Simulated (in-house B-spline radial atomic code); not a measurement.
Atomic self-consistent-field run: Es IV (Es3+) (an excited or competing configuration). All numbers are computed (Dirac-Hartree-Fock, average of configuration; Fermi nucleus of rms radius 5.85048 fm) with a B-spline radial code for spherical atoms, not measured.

Command:
```bash
python run_scf.py task.json out
```
Settings (nuclear radius in fm, mass in u):
```
Z                99
configuration    [Xe] 4f14 5d9 5f11 6s2 6p6
hamiltonian      dirac
method           hf
spin_polarised   False
nucleus          fermi
rms_radius       5.85048
atomic_mass      252.08298
speed_of_light   137.035999084
```

Output (hartree, bohr):
```
 radial grid: 77 intervals, B-splines of order 8, outer radius 51.8919 bohr

 iter        energy (Eh)    residual
    1      -33915.022816    2.35e+00
    2      -33933.341503    7.67e-01
    3      -33945.344337    2.14e-01
    4      -33946.194187    6.94e-02
    5      -33946.288670    2.30e-02
    6      -33946.299136    6.76e-03
    7      -33946.300149    2.10e-03
    8      -33946.300344    6.65e-04
    9      -33946.300356    4.27e-05
   10      -33946.300356    5.35e-06
   11      -33946.300356    1.61e-07

 total energy                    -33946.30036
 kinetic                           43353.1179
 electron-nucleus                 -89189.3279
 electron-electron                 11889.9097

 first-order corrections (not in the total)
   Gaunt                            55.0931
   retardation                      -5.7527
   frequency dependence             -1.4364
   self-energy                      46.9951
   Uehling                         -13.2109
   Wichmann-Kroll                    0.7599
   recoil                            0.0403

 orbital      occ     eigenvalue          <r>       <r^2>       <1/r>       <r^4>       r_max    small
 1s1/2      2.000     -5126.7071    0.0122013 0.000211475     140.529 1.31458e-07    0.007067  1.51e-01
 2s1/2      2.000      -993.7682    0.0502973  0.00307342     36.1691 1.71246e-05     0.04323  3.63e-02
 2p1/2      2.000      -959.9711    0.0403094  0.00208306     36.1467 9.58453e-06     0.03019  3.65e-02
 2p3/2      4.000      -755.8379    0.0515039  0.00323689      24.812 2.06745e-05     0.04003  2.98e-02
 3s1/2      2.000      -260.9356     0.131371    0.019929     13.0435 0.000606656      0.1225  1.26e-02
 3p1/2      2.000      -245.4839     0.122942   0.0177817     12.9502   0.0005085      0.1129  1.26e-02
 3p3/2      4.000      -197.1130     0.142897   0.0237837      9.9516 0.000888594      0.1322  1.06e-02
 3d3/2      4.000      -173.2159     0.122866   0.0177275     9.83382 0.000554713      0.1012  1.05e-02
 3d5/2      6.000      -163.9137     0.128631   0.0193034     9.27732 0.000646862      0.1062  1.00e-02
 4s1/2      2.000       -71.9400     0.283706   0.0909988     5.58294   0.0118357      0.2719  4.68e-03
 4p1/2      2.000       -64.7594     0.280975   0.0899912     5.47389   0.0118408      0.2673  4.58e-03
 4p3/2      4.000       -51.5376     0.318076    0.114977     4.47634   0.0192034      0.3032  3.88e-03
 4d3/2      4.000       -40.2233      0.31262    0.112608      4.2919   0.0194491      0.2903  3.64e-03
 4d5/2      6.000       -37.8484     0.323515     0.12036     4.09632   0.0221394      0.3005  3.47e-03
 5s1/2      2.000       -17.9764     0.581573    0.378009     2.50249    0.199546      0.5557  1.57e-03
 5p1/2      2.000       -14.9408     0.600055    0.404302     2.39214    0.232535      0.5677  1.47e-03
 5p3/2      4.000       -11.5616     0.677074     0.51445     2.02044    0.377361      0.6382  1.22e-03
 4f5/2      6.000       -22.9483     0.306862    0.109406     3.84727   0.0207616      0.2517  3.11e-03
 4f7/2      8.000       -22.3009     0.312067    0.112991     3.77406   0.0220657      0.2561  3.04e-03
 5d3/2      3.600        -7.0876      0.74302    0.627301     1.80313    0.594238      0.6776  1.01e-03
 5d5/2      5.400        -6.5705     0.769943    0.673421     1.72595    0.685903      0.7005  9.45e-04
 5f5/2      4.714        -1.6007      1.05114     1.32368     1.25173     3.40176      0.8281  5.30e-04
 5f7/2      6.286        -1.5253      1.08099     1.40404     1.21726     3.87688      0.8445  5.05e-04
 6s1/2      2.000        -3.6420      1.27942     1.83032     1.05139     4.82588       1.169  3.86e-04
 6p1/2      2.000        -2.6348      1.39898     2.19806    0.952322     7.11118       1.257  3.25e-04
 6p3/2      4.000        -2.0289      1.63325     2.99399    0.789509     13.2418       1.453  2.35e-04
```

Time taken, with all properties: 2 s on 1 thread of Arm Neoverse V1, with other jobs on the host.

For the Dirac Hamiltonian the kinetic term is c α·p + (β - 1)c².
